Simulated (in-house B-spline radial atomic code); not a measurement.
Orbital energies and mean radii along the 42-electron series, configuration 1s2 2s2 2p6 3s2 3p6 3d10 4s2 4p6 4d3/2(4) 4d5/2(2). The effective charge is n√(-2ε), a non-relativistic measure. Computed with a B-spline radial code for spherical atoms: Dirac-Hartree-Fock, jj configuration that fills j = l - 1/2 first, finite nuclei.

For ions that NIST doesn't list, the configuration is carried over from the isoelectronic series.

```
  ion    Z  energy of 3p3/2 (Eh)  mean radius of 3p3/2 (bohr)  energy of 3d3/2 (Eh)  mean radius of 3d3/2 (bohr)  effective charge of 3p3/2
Sg64+  106               -369.84                      0.12895               -344.74                      0.11024                     81.591
Bh65+  107                     ?                            ?                     ?                            ?                          ?
Hs66+  108               -389.13                      0.12594               -363.32                      0.10755                     83.692
Mt67+  109               -398.97                      0.12447               -372.81                      0.10624                     84.744
Ds68+  110               -408.95                      0.12304               -382.43                      0.10496                     85.797
Rg69+  111               -419.06                      0.12164               -392.18                      0.10371                      86.85
Cn70+  112                     ?                            ?                     ?                            ?                          ?
Fl72+  114               -450.18                      0.11758               -422.22                       0.1001                     90.018
Mc73+  115               -460.82                      0.11629                -432.5                     0.098939                     91.076
Lv74+  116                -471.6                      0.11501               -442.91                     0.097803                     92.135
Ts75+  117                     ?                            ?                     ?                            ?                          ?
Og76+  118               -493.56                      0.11253               -464.13                     0.095595                     94.256
```

(1) Fill in the row of Bh65+.

(2) Fill in the row of Cn70+.

(3) Fill in the row of Ts75+.

(4) How does the screening of 3p3/2 change?

## Answers

(1) energy of 3p3/2 (Eh): -379.42; mean radius of 3p3/2 (bohr): 0.12743; energy of 3d3/2 (Eh): -353.96; mean radius of 3d3/2 (bohr): 0.10888; effective charge of 3p3/2: 82.641.

(2) energy of 3p3/2 (Eh): -429.3; mean radius of 3p3/2 (bohr): 0.12026; energy of 3d3/2 (Eh): -402.07; mean radius of 3d3/2 (bohr): 0.10248; effective charge of 3p3/2: 87.905.

(3) energy of 3p3/2 (Eh): -482.51; mean radius of 3p3/2 (bohr): 0.11376; energy of 3d3/2 (Eh): -453.45; mean radius of 3d3/2 (bohr): 0.096688; effective charge of 3p3/2: 93.195.

(4) Z less the effective charge goes from 24.41 at Z = 106 to 23.74 at Z = 118.

Run times: 12 timed runs behind this needed 0.33 to 0.58 s of wall time each (median 0.53 s), on one thread (processor not recorded).
